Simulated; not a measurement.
The numbers below are computed, except where a source is named.
All-electron atom: Po in [Hg] 6p4. Level of theory: Dirac Kohn-Sham, Wu-Cohen GGA, spin-unpolarised, spherical densities, point nucleus; open shells are shared between the two j in proportion to 2j + 1 (a radial shooting solver on a logarithmic mesh with Libxc functionals).

X-ray form factor f0, the Fourier transform of the density (f0(0) = 84):

sin(theta)/lambda (1/angstrom)  f0 (electrons)
0.05                                    82.663
0.1                                     79.303
0.15                                    75.111
0.2                                     70.865
0.25                                    66.841
0.3                                     63.078
0.4                                     56.267
0.5                                     50.364
0.6                                     45.338
0.8                                     37.413
1                                       31.325
1.25                                    25.321
1.5                                     20.861
2                                       15.729

Run time: the calculation behind this took 0.21 s of wall time on one thread (processor not recorded).
